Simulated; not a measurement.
Species: the radium ion Ra+. Configuration: [Rn] 7s1 (the NIST ground configuration).

Calculated with a radial shooting solver on a logarithmic mesh with Libxc functionals: scalar-relativistic Kohn-Sham, BLYP, spin-polarised, spherical densities, finite nucleus; open shells are filled with parallel spins first (spin-orbit coupling, left out, can overturn this in heavy ions); Fermi nuclear charge, rms radius 5.7211 fm.

Energy parts (eV):
total: -679303.25
kinetic: 784501.09
electron-nucleus: -1707231.03
Hartree: 255321.73
exchange-correlation: -11895.04

Orbitals (lengths in bohr, moments of r in powers of bohr; <r^-3> diverges for s and p1/2; r(90%) holds 90 % of the orbital's charge):
[
 {"orbital": "1s up", "occ.": "1", "eigenvalue (eV)": "-104134.6", "<r^-3>": "-", "r(90%)": "0.0269", "<r^4>": "2.475e-07"},
 {"orbital": "1s down", "occ.": "1", "eigenvalue (eV)": "-104134.6", "<r^-3>": "-", "r(90%)": "0.0269", "<r^4>": "2.475e-07"},
 {"orbital": "2s up", "occ.": "1", "eigenvalue (eV)": "-19144.65", "<r^-3>": "-", "r(90%)": "0.0954", "<r^4>": "0.00003461"},
 {"orbital": "2s down", "occ.": "1", "eigenvalue (eV)": "-19144.65", "<r^-3>": "-", "r(90%)": "0.0954", "<r^4>": "0.00003461"},
 {"orbital": "2p up", "occ.": "3", "eigenvalue (eV)": "-16141.55", "<r^-3>": "39420", "r(90%)": "0.0922", "<r^4>": "0.00003023"},
 {"orbital": "2p down", "occ.": "3", "eigenvalue (eV)": "-16141.55", "<r^-3>": "39420", "r(90%)": "0.0922", "<r^4>": "0.00003023"},
 {"orbital": "3s up", "occ.": "1", "eigenvalue (eV)": "-4753.073", "<r^-3>": "-", "r(90%)": "0.232", "<r^4>": "0.001227"},
 {"orbital": "3s down", "occ.": "1", "eigenvalue (eV)": "-4753.069", "<r^-3>": "-", "r(90%)": "0.232", "<r^4>": "0.001227"},
 {"orbital": "3p up", "occ.": "3", "eigenvalue (eV)": "-3908.957", "<r^-3>": "9395", "r(90%)": "0.241", "<r^4>": "0.001420"},
 {"orbital": "3p down", "occ.": "3", "eigenvalue (eV)": "-3908.953", "<r^-3>": "9395", "r(90%)": "0.241", "<r^4>": "0.001420"},
 {"orbital": "3d up", "occ.": "5", "eigenvalue (eV)": "-3123.702", "<r^-3>": "1085", "r(90%)": "0.226", "<r^4>": "0.001092"},
 {"orbital": "3d down", "occ.": "5", "eigenvalue (eV)": "-3123.698", "<r^-3>": "1085", "r(90%)": "0.226", "<r^4>": "0.001092"},
 {"orbital": "4s up", "occ.": "1", "eigenvalue (eV)": "-1169.871", "<r^-3>": "-", "r(90%)": "0.492", "<r^4>": "0.02553"},
 {"orbital": "4s down", "occ.": "1", "eigenvalue (eV)": "-1169.865", "<r^-3>": "-", "r(90%)": "0.492", "<r^4>": "0.02553"},
 {"orbital": "4p up", "occ.": "3", "eigenvalue (eV)": "-893.5398", "<r^-3>": "2407", "r(90%)": "0.533", "<r^4>": "0.03486"},
 {"orbital": "4p down", "occ.": "3", "eigenvalue (eV)": "-893.5331", "<r^-3>": "2407", "r(90%)": "0.533", "<r^4>": "0.03486"},
 {"orbital": "4d up", "occ.": "5", "eigenvalue (eV)": "-597.7052", "<r^-3>": "250.5", "r(90%)": "0.570", "<r^4>": "0.04482"},
 {"orbital": "4d down", "occ.": "5", "eigenvalue (eV)": "-597.6976", "<r^-3>": "250.5", "r(90%)": "0.570", "<r^4>": "0.04482"},
 {"orbital": "4f up", "occ.": "7", "eigenvalue (eV)": "-277.9341", "<r^-3>": "54.33", "r(90%)": "0.606", "<r^4>": "0.05761"},
 {"orbital": "4f down", "occ.": "7", "eigenvalue (eV)": "-277.9263", "<r^-3>": "54.33", "r(90%)": "0.606", "<r^4>": "0.05761"},
 {"orbital": "5s up", "occ.": "1", "eigenvalue (eV)": "-247.6277", "<r^-3>": "-", "r(90%)": "1.03", "<r^4>": "0.5052"},
 {"orbital": "5s down", "occ.": "1", "eigenvalue (eV)": "-247.6141", "<r^-3>": "-", "r(90%)": "1.03", "<r^4>": "0.5052"},
 {"orbital": "5p up", "occ.": "3", "eigenvalue (eV)": "-165.0374", "<r^-3>": "527.5", "r(90%)": "1.18", "<r^4>": "0.8447"},
 {"orbital": "5p down", "occ.": "3", "eigenvalue (eV)": "-165.0202", "<r^-3>": "527.5", "r(90%)": "1.18", "<r^4>": "0.8445"},
 {"orbital": "5d up", "occ.": "5", "eigenvalue (eV)": "-74.6236", "<r^-3>": "42.33", "r(90%)": "1.46", "<r^4>": "1.978"},
 {"orbital": "5d down", "occ.": "5", "eigenvalue (eV)": "-74.5954", "<r^-3>": "42.34", "r(90%)": "1.46", "<r^4>": "1.977"},
 {"orbital": "6s up", "occ.": "1", "eigenvalue (eV)": "-40.3983", "<r^-3>": "-", "r(90%)": "2.39", "<r^4>": "14.24"},
 {"orbital": "6s down", "occ.": "1", "eigenvalue (eV)": "-40.3475", "<r^-3>": "-", "r(90%)": "2.38", "<r^4>": "14.16"},
 {"orbital": "6p up", "occ.": "3", "eigenvalue (eV)": "-21.9911", "<r^-3>": "75.13", "r(90%)": "3.04", "<r^4>": "37.05"},
 {"orbital": "6p down", "occ.": "3", "eigenvalue (eV)": "-21.8940", "<r^-3>": "75.71", "r(90%)": "3.02", "<r^4>": "36.21"},
 {"orbital": "7s up", "occ.": "1", "eigenvalue (eV)": "-7.8960", "<r^-3>": "-", "r(90%)": "6.11", "<r^4>": "600.8"},
 {"orbital": "7s down", "occ.": "0", "eigenvalue (eV)": "-7.4565", "<r^-3>": "-", "r(90%)": "6.13", "<r^4>": "609.5"}
]

The highest occupied level is 7s up at -7.896 eV. Spin moment in Bohr magnetons: 1. Summed over all electrons, <r^2> = 79.04 bohr^2, which gives a Langevin (diamagnetic) susceptibility term of -62.6 x 10^-6 cm^3/mol.

The calculation behind this took 0.27 s (wall time) on one thread (processor not recorded).
